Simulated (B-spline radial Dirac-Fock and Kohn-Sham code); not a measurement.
**Bk⁴⁺: non-radiative channels of the 4p1/2 vacancy**

System: the Bk⁴⁺ ion in the configuration 1s2 2s2 2p6 3s2 3p6 3d10 4s2 4p6 4d10 4f14 5s2 5p6 5d10 5f7 6s2 6p6, inside a Watson sphere of charge -4 and radius 2.2 Å (a model of the Madelung potential; inside it an electron's potential energy is raised by 26.2 eV).

Model: one-electron (LDA, Dirac) transition rates at Dirac-Fock energies. Program: a B-spline atomic structure program. Kinetic energies are configuration averages from the vacuum level; the two-hole energies are estimated from single-hole states.

```
transition  kinetic energy (eV)  width (meV)  share (%)
   N2-N3O3                10.50          413        3.4
   N2-N4N6                28.48          589        4.9
   N2-N4N7                39.80         1760       14.6
   N2-N5N6                82.12          839        7.0
   N2-N5N7                99.71          241        2.0
   N2-N3O4                127.7          253        2.1
   N2-N3O5                140.2          362        3.0
   N2-N4O1                146.9          741        6.2
   N2-N4O2                225.3          613        5.1
   N2-N5O2                281.5          499        4.1
   N2-N4O3                305.0          687        5.7
   N2-N4O4                423.3          369        3.1
   N2-N4O5                435.0          517        4.3
   N2-N6O2                671.9          421        3.5
   N2-N7O2                686.6          639        5.3
   N2-N7O4                884.4          291        2.4
```

Coster-Kronig rates are the weakest part of this model and often come out 1.5 to 2.5 times too large. Super-Coster-Kronig decay this fast strains the one-particle picture, and such widths tend to come out too large. The listed channels hold 77 % of the non-radiative rate. Summed by principal shells, of 12.0 eV in all: NNO 58.1 %, NNN 30.6 %, NNP 6.5 %, NOO 4.0 %, NOP 0.7 %.

Values without a named source are computed, but for edge energies of neutral atoms, which are taken from tables.
